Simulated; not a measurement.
Results of a calculation; reference values are marked as such.
All-electron atom: Pa LXXX in [Ne] 3s2.

Code: a radial shooting solver on a logarithmic mesh with Libxc functionals. Model: Dirac Kohn-Sham, LDA (Slater exchange, Perdew-Wang correlation), spin-unpolarised, spherical densities, finite nucleus; Fermi nuclear charge, rms radius 5.6995 fm.

Energy parts (hartree):
part                       energy
total                 -18565.9174
kinetic                23889.2359
electron-nucleus      -43530.3233
Hartree                 1257.1277
exchange-correlation    -181.9577

Orbitals (lengths in bohr, moments of r in powers of bohr; <r^-3> diverges for s and p1/2):
orbital  occ.  eigenvalue (hartree)      <r^2>      <r>  <r^-3>  small-component weight
1s1/2       2             -4425.718  0.0002701  0.01388       -                1.24e-01
2s1/2       2             -1043.288   0.003887  0.05682       -                2.98e-02
2p1/2       2             -1020.813   0.002670  0.04597       -                2.99e-02
2p3/2       4             -883.7933   0.003767  0.05570   35090                2.56e-02
3s1/2       2             -427.0801    0.02205   0.1385       -                1.19e-02
3p1/2       0             -419.1331    0.01939   0.1287       -                1.18e-02
3p3/2       0             -381.2302    0.02376   0.1431   10610                1.07e-02
4s1/2       0             -228.7678    0.07544   0.2582       -                6.33e-03

The highest occupied level is 3s1/2 at -11621.4 eV. The electron density at the nucleus is 5.666e+06 e/bohr^3.

Cost: the calculation behind this took 0.04 s (wall time) on one thread (processor not recorded).
